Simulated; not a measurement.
C₆H₈CuO₁₀²⁻ (relaxed from a model of cis-[Cu(MeOH)2(ox)2]2-, whose bonding it doesn't keep). Charge -2, multiplicity 2. Geometry PBE-D4/def2-SVP; atoms count from 1.

Cartesian coordinates in Å:
```
C 2.3753 1.2066 -1.9608
C 0.3402 -1.3532 2.6570
C -0.9077 -1.4434 -2.4600
C -2.4271 -1.5535 -2.0617
C -0.1037 1.8353 1.6743
C -1.6392 1.7567 2.0140
Cu -1.2535 0.0616 -0.1492
O 2.4300 -0.1808 -2.1262
O 1.3696 -1.2329 1.7181
O -0.1931 -0.7210 -1.6282
O -0.4647 -1.9971 -3.4664
O -3.2041 -2.2182 -2.7563
O -2.7506 -0.9053 -0.9816
O 0.2662 1.0395 0.6915
O 0.6568 2.5716 2.3013
O -2.1104 2.4541 2.9190
O -2.3110 0.9146 1.2838
H 1.4961 -0.5056 -1.9772
H 3.4176 1.6086 -1.9136
H 1.8532 1.5233 -1.0257
H 1.8743 1.7517 -2.8127
H 1.1818 -0.3935 1.2191
H 0.4093 -0.6208 3.5080
H 0.3805 -2.3740 3.1070
H -0.6855 -1.2241 2.2265
```

Single mean-field runs in def2-TZVP are fitted with def2-universal-jkfit. A multiply charged anion in the gas phase is held together partly by the finite basis. In the doublet geometry the species has come apart into loosely held pieces. Another isomer (doublet) lies 0.17 eV lower at PBE0-D4/def2-TZVP; other spin states weren't run for this one.

Q: Estimate the Mulliken populations from the PBE0/def2-TZVP orbitals of the program.

A: 
| atom | charge (e) | spin (α − β) | d electrons |
| --- | --- | --- | --- |
| C1 | -0.18 | 0.00 | – |
| C2 | -0.21 | 0.00 | – |
| C3 | 0.31 | 0.00 | – |
| C4 | 0.28 | 0.00 | – |
| C5 | 0.32 | 0.00 | – |
| C6 | 0.27 | 0.00 | – |
| Cu7 | 0.35 | 0.63 | 9.48 |
| O8 | -0.50 | 0.00 | – |
| O9 | -0.48 | 0.00 | – |
| O10 | -0.48 | 0.08 | – |
| O11 | -0.41 | 0.01 | – |
| O12 | -0.42 | 0.01 | – |
| O13 | -0.37 | 0.09 | – |
| O14 | -0.51 | 0.08 | – |
| O15 | -0.40 | 0.01 | – |
| O16 | -0.42 | 0.01 | – |
| O17 | -0.38 | 0.09 | – |
| H18 | 0.35 | 0.00 | – |
| H19 | 0.05 | 0.00 | – |
| H20 | 0.15 | 0.00 | – |
| H21 | 0.05 | 0.00 | – |
| H22 | 0.36 | 0.00 | – |
| H23 | 0.10 | 0.00 | – |
| H24 | 0.07 | 0.00 | – |
| H25 | 0.12 | 0.00 | – |
Mulliken values depend strongly on the basis.

Q: Where does the spin sit?

A: Summed by element: C -0.02, Cu 0.63, O 0.39, H 0.00, of 1 unpaired in all. Largest on single atoms: Cu7 0.63, O13 0.09, O17 0.09.

Q: And the Mayer bond orders between heavy atoms (over 0.3)?

A: Cu7–O10 0.53 (1.98 Å); Cu7–O13 0.65 (1.97 Å); Cu7–O14 0.50 (1.99 Å); Cu7–O17 0.61 (1.97 Å); C1–O8 1.07 (1.40 Å); C2–O9 1.07 (1.40 Å); C3–C4 0.89 (1.57 Å); C3–O10 1.27 (1.31 Å); C3–O11 1.97 (1.23 Å); C4–O12 1.99 (1.24 Å); C4–O13 1.39 (1.30 Å); C5–C6 0.88 (1.57 Å); C5–O14 1.25 (1.32 Å); C5–O15 2.00 (1.23 Å); C6–O16 1.99 (1.24 Å); C6–O17 1.38 (1.30 Å).
